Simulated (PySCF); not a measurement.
Ga2(mu-H)2(F)4 (F4Ga2H2), SMILES [F][GaH][F].[F][GaH][F] (of the two monomers; the molecule is their bridged dimer), neutral, multiplicity 1.

Geometry: TPSSh-D3(BJ)/def2-SVP. The isomer is the one that the SMILES or the coordinates give; other isomers of the formula were not compared.

All values below come from IEF-PCM-B3LYP/def2-SVP (PySCF).

The values are the electrostatic part of the solvation free energy, E(continuum) − E(gas) at the gas-phase geometry, in a cavity of scaled van der Waals radii (PySCF's table); cavitation and dispersion terms are not included. A continuum can't describe solvent molecules that bind to the metal. In vacuum the orbital gap is 8.98 eV. The dipole moment in vacuum is 0.00 D.

| solvent | ε | ΔG(elec) (kcal/mol) | dipole (D) | gap (eV) |
|---|---|---|---|---|
| water | 78.36 | -7.8 | 0.00 | 8.97 |
| acetone | 20.49 | -7.4 | 0.00 | 8.97 |
| 1-octanol | 9.86 | ? | ? | ? |

Some entries are withheld; supply them. (An estimate is asked for; the answer gives what the named calculation found.)


- 1-octanol, ΔG(elec) (kcal/mol): -6.8
- 1-octanol, dipole (D): 0.00
- 1-octanol, gap (eV): 8.97
